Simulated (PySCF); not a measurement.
NMR data sheet: CH7B2NO

* Formula: CH7B2NO
* SMILES: BNBOC
* Point group of the computed structure: C1
* Carbon signals: 1
* Proton signals: 4

Atoms are numbered as in `[BH2:1][NH:2][BH:3][O:4][CH3:5]` (H(Xn): hydrogen on atom n).

PySCF 2.14 calculation with J: B3LYP/pcJ-1 (spin–dipole term only in couplings to heteroatoms), PBE0/pcSseg-1 with gauge-including orbitals and geometry: PBE0-D3(BJ)/def2-SVP; a single conformation, averaged over atoms made equivalent by symmetry, fast rotation or ring inversion, gas phase, non-relativistic Hamiltonian.

Scale: TMS for ¹H (σref 31.27), ¹³C (σref 184.41); ¹¹B (σref 100.73) against BF3·OEt2; ¹⁵N (σref 265.67) against NH3; ¹⁷O (σref 334.56) against H2O (reference shieldings calculated alike).

```tsv
carbon	δC, type	δH (multiplicity, J in Hz)	HMBC from (abs. J ≥ 3 Hz)	span of the C tensor (ppm)
C5	58.9, CH3	3.91 (s)	H(B3)	88
```

Other nuclei:
| atoms | nucleus | environment | δ (ppm) | σ (ppm) |
| --- | --- | --- | --- | --- |
| H(N2) | ¹H | hydrogen on a nitrogen bonded to 2 B | 6.11 | 25.15 |
| H(B1) | ¹H | hydrogen on a boron bonded to N | 5.31 | 25.96 |
| H(B3) | ¹H | hydrogen on a boron bonded to N, O | 4.60 | 26.67 |
| B1 | ¹¹B | boron bonded to N, 2 H | 47.8 | 52.9 |
| B3 | ¹¹B | boron bonded to N, O, H | 33.5 | 67.3 |
| N2 | ¹⁵N | nitrogen bonded to 2 B, H | 171.3 | 94.4 |
| O4 | ¹⁷O | oxygen bonded to C, B | 138.6 | 196.0 |

Selected couplings (Hz, signed; the shortest-range and largest first, 30 at most; isotopes ¹¹B, ¹H, ¹³C, ¹⁵N): ¹J(B3,H(B3)) 162.0, ¹J(C5,H(C5)) 148.2, ¹J(B1,H(B1)) 143.1, ¹J(N2,B3) -28.2, ¹J(B1,N2) -24.4, ²J(N2,H(B3)) -10.7, ²J(B1,B3) 4.0, ²J(N2,H(B1)) -3.0, ²J(B3,C5) 2.1, ³J(B3,H(B1)) 7.9, ³J(B3,H(C5)) 4.1, ³J(B1,H(B3)) 2.9, ³J(N2,C5) -2.3.

1. δH 6.11: hydrogen on a nitrogen bonded to 2 B; exchangeable, gas-phase position.
2. δH 5.31: hydrogen on a boron bonded to N.
3. δH 4.60: hydrogen on a boron bonded to N, O.
4. δH 3.91: hydrogen on a methyl carbon bonded to O; its carbon carries O, which withdraws density.

OH/NH shifts are gas-phase values; hydrogen bonding in solution moves them, usually downfield. Hydrogens on boron are broadened and split by ¹¹B (spin 3/2, 80 %) and 10B (spin 3). Shifts are as computed. Against solution values, carbons near 30 ppm lie about +2 ppm off and those near 130 ppm about +5 ppm. Of 1211 compounds with measured shifts, 218 miss one by over three times the rms of a fit or turn the order of signals round; such compounds aren't used in these exercises. Couplings to exchangeable protons are dropped. Experimental scales use liquid or dissolved standards, which lie at an offset from isolated NH3 (liquid NH3: subtract about 20 ppm) and H2O (liquid H2O: subtract about 36 ppm). Unscaled 15N shifts of sp2 nitrogen come out 20 to 40 ppm too high even then.

Wall times with 12 atoms in the input: PBE0/pcSseg-1 NMR shielding, 9 s; B3LYP/pcJ-1 indirect spin-spin coupling, 20 s. They ran on one thread (processor not recorded). The times give a sense of scale, and aren't a controlled comparison.
